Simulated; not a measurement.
Polarisabilities and homonuclear dispersion coefficients (atomic units). Code: a radial shooting solver on a logarithmic mesh with Libxc functionals. Model: scalar-relativistic Kohn-Sham, LDA (Slater exchange, VWN5 correlation), spin-polarised, spherical densities, finite nucleus; open shells are filled with parallel spins first (spin-orbit coupling, left out, can overturn this in heavy ions); Fermi nuclear charge, rms radius of each element as measured or else 0.836 A^(1/3) + 0.57 fm. Response by self-consistent Sternheimer equations with the Hartree and adiabatic LDA kernel, the relativistic mass of each level held fixed and spin-orbit coupling left out. For heavy and open-shell atoms this level of theory can miss by tens of per cent. "Uncoupled" leaves out the induced potential. Quadrupole and octupole values are given only where no p, d or f shell is open.

| species | configuration | alpha1 (bohr^3) | alpha1, uncoupled | C6 | recommended alpha1 |
|---|---|---|---|---|---|
| Ir | [Xe] 4f14 5d7 6s2 | 45.32 | 93.20 | 491.1 | 54 +/- 7 |
| Ir+ | [Xe] 4f14 5d7 6s1 | 23.74 | 42.36 | 193.9 | - |
| Ir2+ | [Xe] 4f14 5d7 | 10.61 | 16.84 | 69.39 | - |
| Ir3+ | [Xe] 4f14 5d6 | 6.845 | 10.39 | 39.18 | - |
| Ir4+ | [Xe] 4f14 5d5 | 4.719 | 6.970 | 23.85 | - |
| Ir5+ | [Xe] 4f14 5d4 | 3.441 | 5.083 | 15.45 | - |
| Ir6+ | [Xe] 4f14 5d3 | 2.580 | 3.856 | 10.36 | - |

Recommended values: Schwerdtfeger and Nagle, table of static dipole polarisabilities (2023 update), measured or computed.

Timing: 7 timed runs behind this took 1.4 to 1.7 s of wall time each (median 1.5 s), on one thread (processor not recorded).
